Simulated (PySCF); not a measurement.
The aim was a calculation of HCl, charge +1, doublet, at a GFN2-xTB geometry (a state made from the parent by changing its charge; the spin is typed, not shown lowest) with PySCF with TPSS/def2-TZVP.

Input for PySCF:
```python
from pyscf import gto, scf, dft

mol = gto.M(
    atom='''
Cl   -0.00000000   -0.00000000   -0.07393369
H     0.00000000    0.00000000    1.25687273
''',
    basis='def2-tzvp',
    charge=1,
    spin=1,
    verbose=4,
)

mf = dft.UKS(mol)
mf.xc = 'tpss,lyp'
mf.kernel()
```

Output, abridged:

```
PySCF version 2.14.0

[INPUT] verbose = 4
[INPUT] num. atoms = 2
[INPUT] num. electrons = 17
[INPUT] charge = 1
[INPUT] spin (= nelec alpha-beta = 2S) = 1
[INPUT] symmetry False subgroup None
[INPUT] Mole.unit = angstrom
[INPUT] Symbol           X                Y                Z      unit          X                Y                Z       unit  Magmom
[INPUT]  1 Cl     0.000000000000   0.000000000000  -0.073933690000 AA    0.000000000000   0.000000000000  -0.139714425478 Bohr   0.0
[INPUT]  2 H      0.000000000000   0.000000000000   1.256872730000 AA    0.000000000000   0.000000000000   2.375145233134 Bohr   0.0

nuclear repulsion = 6.75982054973856
number of shells = 17
number of NR pGTOs = 71
number of NR cGTOs = 43
basis = def2-tzvp
ecp = {}

******** <class 'pyscf.dft.uks.UKS'> ********
method = UKS
initial guess = minao
damping factor = 0
level_shift factor = 0
DIIS = <class 'pyscf.scf.diis.CDIIS'>
diis_start_cycle = 1
diis_space = 8
diis_damp = 0
SCF conv_tol = 1e-09
SCF conv_tol_grad = None
SCF max_cycles = 50
direct_scf = True
direct_scf_tol = 1e-13
number electrons alpha = 9  beta = 8
XC library pyscf.dft.libxc version 7.1.2
    S. Lehtola, C. Steigemann, M. J. T. Oliveira, and M. A. L. Marques,  SoftwareX 7, 1–5 (2018)
XC functionals = tpss,lyp
    J. Tao, J. P. Perdew, V. N. Staroverov, and G. E. Scuseria,  Phys. Rev. Lett. 91, 146401 (2003)
    J. P. Perdew, J. Tao, V. N. Staroverov, and G. E. Scuseria,  J. Chem. Phys. 120, 6898 (2004)
    C. Lee, W. Yang, and R. G. Parr,  Phys. Rev. B 37, 785 (1988)
    B. Miehlich, A. Savin, H. Stoll, and H. Preuss,  Chem. Phys. Lett. 157, 200 (1989)
radial grids:
    Treutler-Ahlrichs [JCP 102, 346 (1995); DOI:10.1063/1.469408] (M4) radial grids

becke partition: Becke, JCP 88, 2547 (1988); DOI:10.1063/1.454033
pruning grids: <function nwchem_prune>
grids dens level: 3
symmetrized grids: False
atomic radii adjust function: <function treutler_atomic_radii_adjust>
small_rho_cutoff = 0
Set gradient conv threshold to 3.16228e-05
tot grids = 28688
init E= -460.816120058352

cycle= 1 E= -460.390241740206  delta_E= 0.426  |g|= 0.209  |ddm|= 0.723
cycle= 2 E= -460.405295023617  delta_E= -0.0151  |g|= 0.161  |ddm|= 0.382
cycle= 3 E= -460.413895078911  delta_E= -0.0086  |g|= 0.0118  |ddm|= 0.142
cycle= 4 E= -460.413945562793  delta_E= -5.05e-05  |g|= 0.00598  |ddm|= 0.0131
cycle= 5 E= -460.413964870276  delta_E= -1.93e-05  |g|= 0.00281  |ddm|= 0.00607
cycle= 6 E= -460.413969219123  delta_E= -4.35e-06  |g|= 0.000167  |ddm|= 0.00209
cycle= 7 E= -460.41396924968  delta_E= -3.06e-08  |g|= 5.3e-05  |ddm|= 0.000223
cycle= 8 E= -460.413969252948  delta_E= -3.27e-09  |g|= 1.71e-05  |ddm|= 8.19e-05
cycle= 9 E= -460.413969253272  delta_E= -3.24e-10  |g|= 2.89e-06  |ddm|= 2.74e-05
Extra cycle  E= -460.41396925328  delta_E= -8.19e-12  |g|= 2.25e-06  |ddm|= 4.85e-06
converged SCF energy = -460.41396925328  <S^2> = 0.75383256  2S+1 = 2.0038289
```

Question: Diagnose this run.

Answer: The correlation part of another functional was typed. The run ends without an error, but with the wrong result: -460.41397 Eh against -460.37379 Eh for the correct input (-25.21 kcal/mol). Signs: functional in use tpss,lyp in place of tpss. Mend: 'tpss'.
```diff
 mf = dft.UKS(mol)
-mf.xc = 'tpss,lyp'
+mf.xc = 'tpss'
 mf.kernel()
```
